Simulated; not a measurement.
# GdCl3(py) in a box, plane waves

DFT PBE+U, scalar-relativistic, plane waves, PAW, molecule in a box. The geometry was relaxed with Gaussian bases (TPSS; Gd lcecp-1-SVP with ECP53, Cl def2-SVP, N def2-SVP, C def2-SVP, H def2-SVP).

```yaml
crystal:
  lattice:
    - [13.89, 0.0, 0.0]
    - [0.0, 14.72, 0.0]
    - [0.0, 0.0, 14.72]
  atoms:
    - { symbol: Gd, position: [0.59144204, 0.39123438, 0.60861141], spin: 7.0 }
    - { symbol: Cl, position: [0.67589489, 0.51778872, 0.69413927] }
    - { symbol: Cl, position: [0.45793521, 0.30874728, 0.69109851] }
    - { symbol: Cl, position: [0.67589489, 0.30570652, 0.48205707] }
    - { symbol: "N", position: [0.49142261, 0.48963111, 0.51021467] }
    - { symbol: C, position: [0.46205112, 0.57219361, 0.53977514] }
    - { symbol: C, position: [0.46205112, 0.46007133, 0.42765285] }
    - { symbol: C, position: [0.40180778, 0.627875, 0.48803397] }
    - { symbol: C, position: [0.40180778, 0.51181182, 0.37197147] }
    - { symbol: C, position: [0.37113463, 0.59717052, 0.40267595] }
    - { symbol: H, position: [0.4887905, 0.59347554, 0.6065428] }
    - { symbol: H, position: [0.4887905, 0.39330299, 0.40637024] }
    - { symbol: H, position: [0.37987761, 0.69413927, 0.51450272] }
    - { symbol: H, position: [0.37987761, 0.48534307, 0.30570652] }
    - { symbol: H, position: [0.32397408, 0.63931929, 0.36052649] }
basis:
  ecutwfc: 420
  ecutrho_ratio: 4
kpoints:
  mp_grid: { grid: [1, 1, 1] }
hamiltonian:
  xc: pbe
  hubbard: { sites: [{ species: Gd, l: f, u_eff: 5.0 }] }
scf:
  occupations: { method: gaussian, width: 0.01 }
output:
  forces: true
  eigenvalues: true
  populations: true
  hubbard: { sites: [{ species: Gd, l: f }] }
magnetization:
  spin_polarized: true
```

Command:
```sh
dft run input.yaml --threads 4 --pin off --max-ram 8192MiB --backend cpu --events-out ev --progress --plain --runs-dir out
```
It took 19 s on 4 threads of Arm Neoverse V2, on a shared host, peak memory 2.3 GiB.

(1) How does the SCF go?

(2) Which levels lie next to the highest filled one (eV, counted from it)?

(3) How is the f shell of Gd1 filled?

(4) What forces are left at this geometry, relaxed with Gaussian bases (eV/Å)?

The open shells may stand above their lowest state.

The forces come from the other functional as well as from the basis.

No frequency check is given that shows the relaxed geometry to be a minimum. An lcecp potential fixes the number of 4f electrons, so in runs with it no electron can move into or out of that shell.

## Answers

(1) 
```
SCF iter   1: F=—  HF=-14302.755634 eV  |F-HF|=—  |Δ(HF+E_count)|=         —  Δρ=1.34e-2 (↑1.20e-2 ↓1.34e-2)
Mixer restart at iter 1: flushing history
preconditioner: auto → Resta (q_TF=auto, 1.454 Å⁻¹)  ε∞=1.2  [insulator: Δε(μ)=3.035 eV  Ē_g=11.495 eV  σ=0.010 eV  W_gap=1.00  n_
spin=Collinear: Resta preconditioning applied to the charge; magnetization (m = ρ↑ − ρ↓) channel mixes plain (no charge-response k
SCF iter   2: F=—  HF=-14297.971361 eV  |F-HF|=—  |Δ(HF+E_count)|=    4.78e0  Δρ=7.78e-3 (↑7.16e-3 ↓7.78e-3)
...
SCF iter   7: F=—  HF=-14296.855407 eV  |F-HF|=—  |Δ(HF+E_count)|=   8.27e-4  Δρ=4.52e-5 (↑3.75e-5 ↓4.52e-5)
SCF iter   8: F=—  HF=-14296.855445 eV  |F-HF|=—  |Δ(HF+E_count)|=   3.79e-5  Δρ=1.45e-5 (↑1.33e-5 ↓1.45e-5)
SCF iter   9: F=—  HF=-14296.855452 eV  |F-HF|=—  |Δ(HF+E_count)|=   6.56e-6  Δρ=4.53e-6 (↑3.77e-6 ↓4.53e-6)
SCF iter  10: F=—  HF=-14296.855452 eV  |F-HF|=—  |Δ(HF+E_count)|=   2.31e-7  Δρ=1.54e-6 (↑1.54e-6 ↓1.34e-6)
SCF iter  11: F=-14296.855452 eV  HF=-14296.855452 eV  |F-HF|=1.73e-8  |Δ(HF+E_count)|=   2.18e-8  Δρ=8.83e-7 (↑5.23e-7 ↓8.83e-7)
```

(2) Filled: -0.38, -0.37, -0.25, -0.24, -0.21, -0.21, -0.18, -0.18, -0.07, 0.00. Empty: 3.45, 3.47, 4.12, 4.12, 4.74, 4.81, 4.82, 4.84.

(3) Natural occupations, full = 1; up: 1.00, 1.00, 1.00, 1.00, 1.00, 1.00, 1.00; down: 0.00, 0.00, 0.00, 0.01, 0.01, 0.01, 0.01; in all 7.04 e.

(4) 
```
Gd  -0.11  0.05 -0.05
Cl  -0.09 -0.18 -0.09
Cl   0.21  0.10 -0.10
Cl  -0.09  0.09  0.18
N    0.01  0.01 -0.01
C   -0.09  0.00 -0.16
C   -0.09  0.16  0.00
C    0.05 -0.13 -0.06
C    0.05  0.06  0.13
C    0.09 -0.09  0.09
H   -0.06 -0.05 -0.15
H   -0.06  0.15  0.05
H    0.04 -0.15 -0.06
H    0.04  0.06  0.15
H    0.10 -0.10  0.10
```
